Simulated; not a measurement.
## Molecular dynamics, step by step

C₂H₈AlClO₃Zn₂, singlet, r2SCAN-D4/def2-SVP. Settings (timestep in fs, temperature in K; T counts 45 degrees of freedom):

```yaml
hamiltonian: {xc: r2scan, dispersion: d4}
md: {n_steps: 40, timestep: 0.5, temperature: 1000, ensemble: nvt_nose_hoover, seed: 961, initial_velocities: maxwell_boltzmann}
```

Start, the saddle point found with PBE0-D4 in triple zeta (not stationary at another level):

Al1  (-0.425, 0.376, -0.013)
Cl2  (2.509, -1.142, 1.705)
C3  (-1.803, 0.679, -1.389)
C4  (-1.020, -0.019, 1.834)
H5  (1.497, -0.318, 1.698)
O6  (0.962, 1.444, 0.019)
Zn7  (2.437, 1.301, -0.962)
O8  (3.420, -0.085, -1.613)
Zn9  (2.170, -1.204, -0.927)
O10  (0.324, -1.343, -0.642)
H11  (-2.311, 1.636, -1.226)
H12  (-1.390, 0.718, -2.403)
H13  (-2.584, -0.089, -1.386)
H14  (-1.689, -0.886, 1.844)
H15  (-0.269, -0.204, 2.611)
H16  (-1.602, 0.839, 2.193)
H17  (-0.223, -1.703, -1.344)
(Å)

```json
{"step": "0", "time (fs)": "0.00", "potential energy less the start (meV)": "0.0", "kinetic energy (meV)": "1938.9", "T (K)": "1000"}
{"step": "2", "time (fs)": "1.00", "potential energy less the start (meV)": "130.6", "kinetic energy (meV)": "1810.4", "T (K)": "934"}
{"step": "4", "time (fs)": "2.00", "potential energy less the start (meV)": "398.6", "kinetic energy (meV)": "1546.0", "T (K)": "797"}
{"step": "6", "time (fs)": "3.00", "potential energy less the start (meV)": "605.4", "kinetic energy (meV)": "1339.3", "T (K)": "691"}
{"step": "8", "time (fs)": "4.00", "potential energy less the start (meV)": "735.4", "kinetic energy (meV)": "1207.8", "T (K)": "623"}
{"step": "10", "time (fs)": "5.00", "potential energy less the start (meV)": "876.8", "kinetic energy (meV)": "1066.3", "T (K)": "550"}
{"step": "12", "time (fs)": "6.00", "potential energy less the start (meV)": "1055.8", "kinetic energy (meV)": "888.8", "T (K)": "458"}
{"step": "14", "time (fs)": "7.00", "potential energy less the start (meV)": "1199.5", "kinetic energy (meV)": "747.4", "T (K)": "385"}
{"step": "16", "time (fs)": "8.00", "potential energy less the start (meV)": "1198.9", "kinetic energy (meV)": "748.1", "T (K)": "386"}
{"step": "18", "time (fs)": "9.00", "potential energy less the start (meV)": "1065.7", "kinetic energy (meV)": "879.8", "T (K)": "454"}
{"step": "20", "time (fs)": "10.00", "potential energy less the start (meV)": "918.2", "kinetic energy (meV)": "1026.5", "T (K)": "529"}
{"step": "22", "time (fs)": "11.00", "potential energy less the start (meV)": "847.3", "kinetic energy (meV)": "1098.1", "T (K)": "566"}
{"step": "24", "time (fs)": "12.00", "potential energy less the start (meV)": "858.7", "kinetic energy (meV)": "1089.2", "T (K)": "562"}
{"step": "26", "time (fs)": "13.00", "potential energy less the start (meV)": "869.8", "kinetic energy (meV)": "1079.9", "T (K)": "557"}
{"step": "28", "time (fs)": "14.00", "potential energy less the start (meV)": "851.4", "kinetic energy (meV)": "1097.7", "T (K)": "566"}
{"step": "30", "time (fs)": "15.00", "potential energy less the start (meV)": "896.3", "kinetic energy (meV)": "1053.8", "T (K)": "544"}
{"step": "32", "time (fs)": "16.00", "potential energy less the start (meV)": "1020.2", "kinetic energy (meV)": "933.2", "T (K)": "481"}
{"step": "34", "time (fs)": "17.00", "potential energy less the start (meV)": "1118.6", "kinetic energy (meV)": "836.8", "T (K)": "432"}
{"step": "36", "time (fs)": "18.00", "potential energy less the start (meV)": "1144.9", "kinetic energy (meV)": "811.4", "T (K)": "418"}
{"step": "38", "time (fs)": "19.00", "potential energy less the start (meV)": "1105.8", "kinetic energy (meV)": "852.2", "T (K)": "440"}
{"step": "40", "time (fs)": "20.00", "potential energy less the start (meV)": "985.1", "kinetic energy (meV)": "974.3", "T (K)": "502"}
```

Step 38, positions (Å) and forces (eV/Å):

| atom | x | y | z | Fx | Fy | Fz |
| --- | --- | --- | --- | --- | --- | --- |
| Al1 | -0.433 | 0.436 | 0.004 | -0.406 | -0.248 | -0.981 |
| Cl2 | 2.483 | -1.204 | 1.775 | -0.713 | 0.546 | -0.393 |
| C3 | -1.902 | 0.552 | -1.395 | 0.977 | -1.189 | -0.283 |
| C4 | -0.910 | 0.026 | 1.790 | -3.789 | -0.053 | 2.758 |
| H5 | 1.449 | -0.353 | 1.586 | 0.621 | -0.379 | 0.266 |
| O6 | 1.004 | 1.423 | 0.037 | -0.260 | 0.533 | 0.170 |
| Zn7 | 2.429 | 1.305 | -0.963 | 1.197 | -0.857 | -0.839 |
| O8 | 3.407 | -0.152 | -1.683 | 0.333 | 1.591 | -0.072 |
| Zn9 | 2.197 | -1.172 | -0.944 | -1.139 | -0.774 | 0.747 |
| O10 | 0.320 | -1.271 | -0.621 | -0.415 | -0.048 | -1.500 |
| H11 | -2.489 | 1.443 | -1.581 | 0.025 | 0.705 | -0.309 |
| H12 | -1.480 | 0.148 | -2.349 | 0.414 | 1.059 | -0.265 |
| H13 | -2.649 | -0.244 | -1.395 | -0.640 | -0.415 | 1.134 |
| H14 | -2.007 | -0.356 | 1.663 | 1.406 | -0.393 | -0.504 |
| H15 | -0.491 | -0.799 | 2.465 | -0.274 | 1.299 | -0.486 |
| H16 | -1.431 | 0.914 | 2.402 | 2.107 | -1.193 | -0.577 |
| H17 | -0.162 | -1.358 | -1.492 | 0.556 | -0.186 | 1.134 |

Last step (40):

Al1  (-0.434, 0.440, 0.001)
Cl2  (2.481, -1.206, 1.778)
C3  (-1.901, 0.542, -1.395)
C4  (-0.912, 0.026, 1.791)
H5  (1.469, -0.363, 1.594)
O6  (0.997, 1.424, 0.043)
Zn7  (2.432, 1.304, -0.965)
O8  (3.410, -0.145, -1.688)
Zn9  (2.197, -1.171, -0.943)
O10  (0.324, -1.269, -0.623)
H11  (-2.481, 1.424, -1.599)
H12  (-1.501, 0.155, -2.348)
H13  (-2.652, -0.240, -1.365)
H14  (-2.002, -0.338, 1.682)
H15  (-0.516, -0.801, 2.465)
H16  (-1.385, 0.893, 2.429)
H17  (-0.215, -1.342, -1.487)
(Å)

The run took 100 s on 4 CPU threads of an AMD EPYC 7R13 and a share of one NVIDIA H100 (shared host), with 1.1 GiB of host memory at its peak.
